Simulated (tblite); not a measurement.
Species: C₃H₁₂GeSi.
Bonds: Si1–C2, C2–C3, C3–C4, C4–Ge5. Hydrogens: H6, H7, H8 on Si1; H9, H10 on C2; H11, H12 on C3; H13, H14 on C4; H15, H16, H17 on Ge5.

Computed with GFN2-xTB (tblite), gas phase: L-BFGS steps from a force-field or distance-geometry start until the largest atomic force falls under 0.01 eV/Å.

Step 4: E = -440.0457 eV
```
atom  x, y, z in Å  |  force x, y, z in eV/Å
Si1     2.6520    0.4054   -0.0787   -0.061   0.175   0.136
C2      0.8851    0.3134    0.6068   -0.335  -0.216  -0.138
C3      0.1645   -0.7142   -0.2692   -0.060  -0.048  -0.046
C4     -1.3120   -0.9752    0.0138    0.166   0.088   0.016
Ge5    -2.4351    0.6413   -0.0752    0.084  -0.320  -0.025
H6      3.0842    1.7912   -0.1277    0.153   0.152   0.016
H7      2.5986   -0.1614   -1.4189    0.173   0.019  -0.210
H8      3.5032   -0.4334    0.7456    0.217  -0.074   0.129
H9      0.3613    1.2749    0.5727    0.025  -0.093  -0.053
H10     0.8711   -0.0196    1.6425   -0.035   0.010   0.094
H11     0.7146   -1.6549   -0.1922   -0.021  -0.119  -0.035
H12     0.2513   -0.3780   -1.3038   -0.096  -0.018  -0.095
H13    -1.6871   -1.6685   -0.7438    0.058  -0.062   0.034
H14    -1.4321   -1.4724    0.9759   -0.009   0.031   0.091
H15    -2.6845    1.1708    1.2935   -0.072   0.200  -0.009
H16    -1.8140    1.6707   -0.9570   -0.059   0.103   0.040
H17    -3.7281    0.2218   -0.6943   -0.130   0.171   0.055
```

Step 5: E = -440.0609 eV
```
atom  x, y, z in Å  |  force x, y, z in eV/Å
Si1     2.6589    0.4111   -0.0777   -0.131   0.024   0.111
C2      0.8841    0.3075    0.6022   -0.193  -0.137   0.078
C3      0.1646   -0.7160   -0.2681   -0.009  -0.168  -0.205
C4     -1.3081   -0.9724    0.0113    0.016  -0.173   0.082
Ge5    -2.4336    0.6329   -0.0753    0.050  -0.163   0.002
H6      3.0904    1.7975   -0.1266    0.141   0.139   0.024
H7      2.6063   -0.1588   -1.4245    0.174   0.072  -0.085
H8      3.5098   -0.4346    0.7499    0.152  -0.002   0.065
H9      0.3584    1.2662    0.5739    0.007  -0.014  -0.111
H10     0.8619   -0.0163    1.6453    0.020  -0.013  -0.029
H11     0.7130   -1.6608   -0.1948   -0.046  -0.052  -0.040
H12     0.2407   -0.3816   -1.3045   -0.016  -0.006  -0.101
H13    -1.6865   -1.6745   -0.7435    0.110   0.034   0.114
H14    -1.4296   -1.4680    0.9761   -0.012   0.042   0.058
H15    -2.6871    1.1784    1.2850   -0.061   0.175   0.027
H16    -1.8211    1.6693   -0.9493   -0.021   0.130  -0.010
H17    -3.7292    0.2322   -0.6892   -0.183   0.114   0.019
```

Step 6: E = -440.0727 eV
```
atom  x, y, z in Å  |  force x, y, z in eV/Å
Si1     2.6616    0.4158   -0.0748   -0.118  -0.070   0.067
C2      0.8796    0.3004    0.5993   -0.015  -0.041   0.165
C3      0.1642   -0.7203   -0.2708    0.025  -0.193  -0.234
C4     -1.3043   -0.9733    0.0108   -0.087  -0.292   0.102
Ge5    -2.4316    0.6236   -0.0753   -0.011   0.028   0.021
H6      3.0978    1.8048   -0.1253    0.100   0.061   0.037
H7      2.6158   -0.1553   -1.4302    0.166   0.126   0.052
H8      3.5178   -0.4355    0.7543    0.068   0.079  -0.006
H9      0.3563    1.2592    0.5725   -0.023   0.024  -0.143
H10     0.8553   -0.0143    1.6473    0.034  -0.051  -0.097
H11     0.7110   -1.6667   -0.1976   -0.041  -0.032  -0.059
H12     0.2324   -0.3844   -1.3072    0.039  -0.008  -0.100
H13    -1.6840   -1.6788   -0.7413    0.103   0.039   0.128
H14    -1.4279   -1.4640    0.9777   -0.004   0.019   0.067
H15    -2.6902    1.1876    1.2789   -0.041   0.130   0.019
H16    -1.8270    1.6707   -0.9435   -0.007   0.109  -0.024
H17    -3.7336    0.2425   -0.6849   -0.187   0.072   0.004
```

**Question.** Estimate the geometry and energy of step 7. (The exact step hangs on the optimiser's Hessian estimate; all steps are aligned on step 6, rigid shifts and turns removed.)

**Answer.** E = -440.0831 eV, largest force 0.291 eV/Å
```
atom  x, y, z in Å  |  force x, y, z in eV/Å
Si1     2.6620    0.4193   -0.0707   -0.052  -0.090   0.024
C2      0.8747    0.2930    0.5980    0.110   0.033   0.123
C3      0.1636   -0.7271   -0.2764    0.037  -0.127  -0.152
C4     -1.3016   -0.9785    0.0121   -0.125  -0.246   0.093
Ge5    -2.4300    0.6155   -0.0749   -0.076   0.175   0.024
H6      3.1065    1.8123   -0.1233    0.042  -0.051   0.054
H7      2.6277   -0.1495   -1.4345    0.148   0.161   0.158
H8      3.5265   -0.4347    0.7582   -0.009   0.144  -0.062
H9      0.3540    1.2531    0.5685   -0.043   0.024  -0.154
H10     0.8499   -0.0139    1.6482    0.027  -0.093  -0.114
H11     0.7087   -1.6733   -0.2014   -0.016  -0.043  -0.086
H12     0.2255   -0.3872   -1.3120    0.074  -0.024  -0.085
H13    -1.6802   -1.6827   -0.7374    0.045  -0.030   0.089
H14    -1.4266   -1.4604    0.9813    0.008  -0.028   0.102
H15    -2.6939    1.1986    1.2736   -0.019   0.081   0.004
H16    -1.8326    1.6739   -0.9386   -0.001   0.070  -0.026
H17    -3.7413    0.2534   -0.6808   -0.150   0.044   0.007
```

The energy changes by -0.0104 eV. The first-order estimate −F·Δx gives -0.0144 eV and the mean of the old and new forces, exact on a quadratic surface, -0.0104 eV. The step makes an angle of 57° with the force vector and moves no atom by more than 0.014 Å.

The cost below is that of the whole relaxation. On an Arm Neoverse N1 with one thread, shared host with 64 logical CPUs at a one-minute load of 62, this took 1.1 s.
